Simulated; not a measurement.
## Which method gave which barrier?

Saddle point of C₅H₁₅OSi, doublet (C₄H₁₂Si (C[Si](C)(C)C) + CH₃O ([CH3][O]) → C₄H₁₁Si ([CH2][Si]([CH3])([CH3])[CH3]) + CH₄O ([CH3][OH]); bonds formed: H1–O7; bonds broken: H1–C2), PBE0-D4/def2-TZVP structure:

```json
{"atom": "H1", "x (Å)": "1.5587", "y (Å)": "-0.1246", "z (Å)": "0.2109"}
{"atom": "C2", "x (Å)": "0.8266", "y (Å)": "-1.0603", "z (Å)": "-0.1940"}
{"atom": "Si3", "x (Å)": "-0.8849", "y (Å)": "-0.3996", "z (Å)": "0.1785"}
{"atom": "C4", "x (Å)": "-1.1331", "y (Å)": "1.1821", "z (Å)": "-0.7923"}
{"atom": "C5", "x (Å)": "-1.0024", "y (Å)": "-0.0581", "z (Å)": "2.0137"}
{"atom": "C6", "x (Å)": "-2.1687", "y (Å)": "-1.6726", "z (Å)": "-0.3295"}
{"atom": "O7", "x (Å)": "2.3274", "y (Å)": "0.8326", "z (Å)": "0.4979"}
{"atom": "C8", "x (Å)": "2.9057", "y (Å)": "1.2876", "z (Å)": "-0.6787"}
{"atom": "H9", "x (Å)": "1.0888", "y (Å)": "-1.1847", "z (Å)": "-1.2465"}
{"atom": "H10", "x (Å)": "1.1681", "y (Å)": "-1.9172", "z (Å)": "0.3892"}
{"atom": "H11", "x (Å)": "-0.3863", "y (Å)": "1.9271", "z (Å)": "-0.5044"}
{"atom": "H12", "x (Å)": "-1.0442", "y (Å)": "1.0087", "z (Å)": "-1.8685"}
{"atom": "H13", "x (Å)": "-2.1228", "y (Å)": "1.6078", "z (Å)": "-0.6044"}
{"atom": "H14", "x (Å)": "-0.2317", "y (Å)": "0.6549", "z (Å)": "2.3178"}
{"atom": "H15", "x (Å)": "-1.9771", "y (Å)": "0.3617", "z (Å)": "2.2768"}
{"atom": "H16", "x (Å)": "-0.8639", "y (Å)": "-0.9724", "z (Å)": "2.5969"}
{"atom": "H17", "x (Å)": "-3.1769", "y (Å)": "-1.3035", "z (Å)": "-0.1200"}
{"atom": "H18", "x (Å)": "-2.0350", "y (Å)": "-2.6099", "z (Å)": "0.2165"}
{"atom": "H19", "x (Å)": "-2.1080", "y (Å)": "-1.8936", "z (Å)": "-1.3981"}
{"atom": "H20", "x (Å)": "2.1693", "y (Å)": "1.6429", "z (Å)": "-1.4119"}
{"atom": "H21", "x (Å)": "3.5609", "y (Å)": "0.5443", "z (Å)": "-1.1511"}
{"atom": "H22", "x (Å)": "3.5293", "y (Å)": "2.1469", "z (Å)": "-0.3987"}
```

Program: an electronic-structure code. Basis: def2-TZVPP, with def2-QZVPP for the basis limit. Cores are frozen in the correlated methods; orbitals are unrestricted. Extrapolation: Hartree–Fock as exp(−7.88 √X), correlation as X^−2.97. Four methods, as single points on the PBE0-D4 structures, gave these electronic barriers from the start structure: 0.182, 0.361, 0.494, 1.327 eV.

(1) The methods were, in alphabetical order, BLYP-D4, CCSD(T), HF, PBE0-D4. Which gave which? (A judgement: the text doesn't fix the answer.)

No T1 diagnostic of these runs exceeds 0.016. ⟨S²⟩ of the unrestricted Hartree–Fock references: 0.76 to 0.79 (a pure state has 0.75).

Results:

(1) Computed: BLYP-D4 0.182; PBE0-D4 0.361; CCSD(T) 0.494; HF 1.327 eV. For comparison, CCSD(T) at an estimated basis limit (MP2 extrapolated from triple and quadruple zeta, plus CCSD(T) − MP2 in triple zeta) gives 0.471 eV.

Radical steps of this kind take place in plasma deposition and etching.

Labels in which every atom is bracketed show which atoms are joined, not bond orders.

For scale, one of the runs: CCSD(T)/def2-TZVPP, 438 basis functions, launched by `dft run in.yaml --threads 4 --pin off --events-out ev --progress --plain --max-ram 46080MiB --backend cuda --devices 0, --max-vram 37GiB`. Time: 2.4 min of wall clock on 4 CPU threads of an AMD EPYC 7R13 and a share of one NVIDIA H100; the host was shared. Peak host memory: 2.1 GiB.
